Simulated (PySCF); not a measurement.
Match each property card to its molecule.

Structures:
1. `Cc1ccc([Se]C#N)cc1`
2. `O=S(=O)(O)C(F)(F)C(F)(F)F`
3. `[CH3][Ag]<-[C-]#[O+]`
4. `c1cc(oc1)-c1ccco1`

Card P (geometry PBE0-D3(BJ)/def2-SVP):
- Rotational constants A, B, C: 157.932, 1.866, 1.866 GHz
- Static isotropic polarisability (CAM-B3LYP/def2-SVPD): 59.0 au
- HOMO energy (CAM-B3LYP/def2-SVPD): -7.62 eV
- Point group: C3v
- Strongest line among the 10 lowest singlet transitions (TDDFT CAM-B3LYP/def2-SVPD): S1/S2 at 3.56 eV (349 nm, f = 0.051 summed over these states)

Card Q (geometry PBE0-D3(BJ)/def2-SVP):
- Rotational constants A, B, C: 1.595, 0.835, 0.791 GHz
- Static isotropic polarisability (CAM-B3LYP/def2-SVPD): 59.7 au
- Dipole moment (CAM-B3LYP/def2-SVPD): 2.63 D
- Isotropic shieldings of nuclei other than C and H, by class (GIAO HF/pcSseg-2): 141 (2 O), 161 (1 O), 306 (3 F), 348 (2 F), 186 (1 S) ppm
- Lowest triplet excitation (Tamm–Dancoff) (TDA CAM-B3LYP/def2-SVPD): 7.64 eV
- HOMO energy (CAM-B3LYP/def2-SVPD): -11.54 eV

Card R (geometry PBE0-D3(BJ)/def2-SVP):
* Rotational constants A, B, C: 4.654, 0.883, 0.742 GHz
* Static isotropic polarisability (CAM-B3LYP/def2-SVPD): 102.8 au
* Lowest singlet excitation (TDDFT CAM-B3LYP/def2-SVPD): 4.64 eV (267 nm, f = 0.586)
* Largest of the computed one-bond spin–spin couplings (means over like bonds) (B3LYP/pcJ-1, spin–dipole term left out): 13C–1H +213.1 (×2), 13C–1H +187.3 (×2), 13C–1H +184.4 (×2) Hz
* Strongest line among the 10 lowest singlet transitions (TDDFT CAM-B3LYP/def2-SVPD): S1 at 4.64 eV (267 nm, f = 0.586)

Card S (geometry PBE0-D3(BJ)/def2-SVP):
* Rotational constants A, B, C: 2.468, 0.520, 0.430 GHz
* Static isotropic polarisability (CAM-B3LYP/def2-SVPD): 124.3 au
* 13C chemical shifts (computed TMS as zero) by class (GIAO B97-2/pcSseg-1): 139.5 (1 C), 133.3 (2 C), 129.7 (1 C), 128.3 (2 C), 112.4 (1 C), 22.7 (1 C) ppm
* Isotropic shieldings of nuclei other than C and H, by class (GIAO B97-2/pcSseg-1): -100 (1 N), 1465 (1 Se) ppm
* Strongest line among the 10 lowest singlet transitions (TDDFT CAM-B3LYP/def2-SVPD): S9 at 6.57 eV (189 nm, f = 0.303)

Species are written as SMILES; each is one conformer at its optimised geometry, gas phase (atoms past krypton carry core potentials, spin–orbit coupling is left out); the electronic structure was computed with PySCF and density fitting. NMR classes are plain means over equivalent atoms (diastereotopic ones count apart unless rotation or inversion swaps them), as if these changed places fast.

**Question.** Which card belongs to which structure?

**Answer.** P = 3, Q = 2, R = 4, S = 1. What ties each card to its structure:
- 1 (card S), C8H7NSe, monoisotopic mass 197.0 u, 10 heavy atoms: 8 C in 6 classes; the least shielded carbon (139.5 ppm) is a substituted aromatic carbon; an asymmetric top with C = 0.430 GHz, the lowest such constant on the cards; polarisability 124.3 au for 96 electrons, the largest shown. NMR values of atoms bound to Se lack the spin–orbit term that these neighbours bring.
- 2 (card Q), C2HF5O3S, monoisotopic mass 200.0 u, 11 heavy atoms: an asymmetric top with C = 0.791 GHz; polarisability 59.7 au for 98 electrons; dipole 2.63 D.
- 3 (card P), C2H3AgO, monoisotopic mass 149.9 u, 4 heavy atoms: point group C3v; a prolate symmetric top with C = 1.866 GHz, the highest such constant on the cards; polarisability 59.0 au for 70 electrons, the smallest shown.
- 4 (card R), C8H6O2, monoisotopic mass 134.0 u, 10 heavy atoms: an asymmetric top with C = 0.742 GHz; polarisability 102.8 au for 70 electrons.

Wall times: HF/pcSseg-2 NMR shielding (12 atoms), 39 s on 2 threads; B97-2/pcSseg-1 NMR shielding (17 atoms), 44 s on one thread; B3LYP/pcJ-1 indirect spin-spin coupling (16 atoms), 53 s on one thread; TDDFT CAM-B3LYP/def2-SVPD (4 runs, 7 to 17 atoms), 27 s to 8 min each on 1 to 2 threads; PBE0-D3(BJ)/def2-SVP geometry optimisation (4 runs, 7 to 17 atoms), 36 s to 1.8 min each on 1 to 2 threads. They ran on AMD EPYC 7B13 or Arm Neoverse V2 (where recorded). This isn't a like-for-like benchmark. Some hosts were shared with other jobs.
